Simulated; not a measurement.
The numbers below are computed, except where a source is named.
All-electron atom: the polonium ion Po41+ in [Kr] 4d7. Level of theory: scalar-relativistic Kohn-Sham, LB94 model potential, spin-polarised, spherical densities, finite nucleus; open shells are filled with parallel spins first (spin-orbit coupling, left out, can overturn this in heavy ions); Fermi nuclear charge, rms radius 5.5628 fm (a radial shooting solver on a logarithmic mesh with Libxc functionals).

Normalised radial functions P(r) = r R(r), r in bohr:

r,4d up
0.0006734,0.0000
0.0007593,0.0000
0.0008561,0.0000
0.0009653,0.0000
0.001088,0.0001
0.001227,0.0001
0.001384,0.0001
0.00156,0.0001
0.001759,0.0002
0.001983,0.0003
0.002236,0.0004
0.002521,0.0005
0.002842,0.0007
0.003205,0.0010
0.003613,0.0013
0.004074,0.0018
0.004593,0.0025
0.005179,0.0034
0.005839,0.0047
0.006584,0.0065
0.007423,0.0088
0.00837,0.0121
0.009437,0.0165
0.01064,0.0224
0.012,0.0304
0.01353,0.0411
0.01525,0.0553
0.0172,0.0739
0.01939,0.0983
0.02186,0.1298
0.02465,0.1700
0.02801,0.2246
0.03158,0.2884
0.03561,0.3660
0.04015,0.4582
0.04527,0.5648
0.05104,0.6839
0.05755,0.8112
0.06489,0.9393
0.07316,1.0572
0.08249,1.1502
0.093,1.2002
0.1049,1.1876
0.1182,1.0932
0.1333,0.9020
0.1503,0.6078
0.1695,0.2176
0.1911,-0.2443
0.2154,-0.7362
0.2429,-1.2030
0.2739,-1.5850
0.3088,-1.8308
0.3482,-1.9080
0.3925,-1.8131
0.4426,-1.5745
0.499,-1.2460
0.5626,-0.8931
0.6344,-0.5747
0.7153,-0.3284
0.8064,-0.1644
0.9093,-0.0710
1.025,-0.0260
1.156,-0.0079

4d up: eigenvalue -2068.0 eV, 1 radial node at r = 0.180 bohr, <r> = 0.360 bohr, 90 % of the charge inside 0.524 bohr.

The calculation behind this took 0.15 s of wall time on one thread (processor not recorded).
